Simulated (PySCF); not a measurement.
**4-ethylbenzaldehyde (SMILES CCc1ccc(C=O)cc1)**

Molfile (atoms numbered from 1):
```
C9H10O
     RDKit          3D

 20 20  0  0  0  0  0  0  0  0999 V2000
    2.8827    0.6883    0.2437 C   0  0  0  0  0  0  0  0  0  0  0  0
    2.0100   -0.2016   -0.6391 C   0  0  0  0  0  0  0  0  0  0  0  0
    0.5522   -0.1105   -0.2806 C   0  0  0  0  0  0  0  0  0  0  0  0
    0.0204   -0.8958    0.7550 C   0  0  0  0  0  0  0  0  0  0  0  0
   -1.3118   -0.7854    1.1244 C   0  0  0  0  0  0  0  0  0  0  0  0
   -2.1490    0.1213    0.4613 C   0  0  0  0  0  0  0  0  0  0  0  0
   -3.5690    0.2424    0.8486 C   0  0  0  0  0  0  0  0  0  0  0  0
   -4.0991   -0.3941    1.7249 O   0  0  0  0  0  0  0  0  0  0  0  0
   -1.6300    0.9078   -0.5709 C   0  0  0  0  0  0  0  0  0  0  0  0
   -0.2927    0.7927   -0.9367 C   0  0  0  0  0  0  0  0  0  0  0  0
    2.5881    1.7450    0.1530 H   0  0  0  0  0  0  0  0  0  0  0  0
    3.9439    0.6049   -0.0358 H   0  0  0  0  0  0  0  0  0  0  0  0
    2.7876    0.4096    1.3044 H   0  0  0  0  0  0  0  0  0  0  0  0
    2.3421   -1.2486   -0.5494 H   0  0  0  0  0  0  0  0  0  0  0  0
    2.1449    0.0798   -1.6956 H   0  0  0  0  0  0  0  0  0  0  0  0
    0.6702   -1.6079    1.2715 H   0  0  0  0  0  0  0  0  0  0  0  0
   -1.7383   -1.3939    1.9253 H   0  0  0  0  0  0  0  0  0  0  0  0
   -4.1477    0.9955    0.2523 H   0  0  0  0  0  0  0  0  0  0  0  0
   -2.2846    1.6133   -1.0916 H   0  0  0  0  0  0  0  0  0  0  0  0
    0.1064    1.4086   -1.7472 H   0  0  0  0  0  0  0  0  0  0  0  0
  1  2  1  0
  2  3  1  0
  3  4  1  0
  4  5  2  0
  5  6  1  0
  6  7  1  0
  7  8  2  0
  6  9  2  0
  9 10  1  0
 10  3  2  0
  1 11  1  0
  1 12  1  0
  1 13  1  0
  2 14  1  0
  2 15  1  0
  4 16  1  0
  5 17  1  0
  7 18  1  0
  9 19  1  0
 10 20  1  0
M  END
```

Method: TDDFT CAM-B3LYP/aug-cc-pVDZ excited states, vertical, gas phase (PySCF). Geometry: PBE0-D3(BJ)/def2-SVP.

Question: How strongly do the lowest singlets absorb one photon, and two photons of half the energy?

Answer: δ for parallel linear polarisation; σ at the peak of a Lorentzian of half width 0.1 eV, single beam; Ω is circular over linear.
```csv
state,E (eV),f,photon λ (nm),δ (au),σ (GM),Ω,main
S1,3.90,0.000,636,0.15,0.00,1.34,HOMO−2→LUMO 0.87
S2,4.98,0.013,498,9.89,0.09,0.95,"HOMO−1→LUMO 0.71, HOMO→LUMO+2 0.21"
S3,5.19,0.355,478,349,3.45,0.72,HOMO→LUMO 0.92
S4,6.31,0.220,393,3,0.04,1.19,"HOMO→LUMO+2 0.56, HOMO−1→LUMO 0.26"
S5,6.54,0.000,379,0.41,0.01,1.45,"HOMO−2→LUMO+2 0.79, HOMO−2→LUMO+3 0.16"
S6,6.61,0.002,375,170,2.72,0.56,HOMO→LUMO+1 0.78
```

Among these, the strongest one-photon state is S3, the strongest two-photon state S3, with a dipole change of 3.0 D (relaxed, norm of the difference vector).

Run time: the PySCF run behind this (20 atoms in its input) needed 2.5 min of wall time on one thread of Arm Neoverse V2. The host was shared, so the time is rough.
